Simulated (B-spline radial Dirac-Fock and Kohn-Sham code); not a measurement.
**Form factor and incoherent scattering function of Fr¹²⁺**

System: Fr¹²⁺ in the configuration [Xe] 4f14 5d7.

Method: Dirac-Fock orbitals of the configuration average with a finite nucleus. Computed with a radial finite-basis atomic code. f₀ is the Fourier transform of the spherical electron density, S the Waller-Hartree incoherent function, and s = sin θ/λ.

| s (Å⁻¹) | f₀ | S |
| --- | --- | --- |
| 0 | 75.000 | 0.000 |
| 0.05 | 74.652 | 0.302 |
| 0.1 | 73.631 | 1.169 |
| 0.15 | 71.998 | 2.499 |
| 0.2 | 69.848 | 4.153 |
| 0.25 | 67.298 | 5.992 |
| 0.3 | 64.473 | 7.904 |
| 0.35 | 61.495 | 9.815 |
| 0.4 | 58.474 | 11.691 |
| 0.45 | 55.499 | 13.521 |
| 0.5 | 52.638 | 15.307 |
| 0.6 | 47.412 | 18.758 |
| 0.7 | 42.925 | 22.025 |
| 0.8 | 39.107 | 25.040 |
| 0.9 | 35.812 | 27.755 |
| 1 | 32.906 | 30.171 |
| 1.1 | 30.290 | 32.333 |
| 1.2 | 27.915 | 34.301 |
| 1.4 | 23.819 | 37.845 |
| 1.6 | 20.582 | 41.041 |
| 1.8 | 18.147 | 43.971 |
| 2 | 16.366 | 46.669 |
| 2.5 | 13.541 | 52.375 |
| 3 | 11.456 | 56.568 |
| 3.5 | 9.518 | 59.589 |
| 4 | 7.860 | 61.873 |
| 5 | 5.755 | 65.194 |
| 6 | 4.769 | 67.500 |

f₀ starts at the number of electrons, 75, and has fallen to half at s ≈ 0.85 Å⁻¹. The sum of ⟨r²⟩ over the electrons is 18.97 bohr².
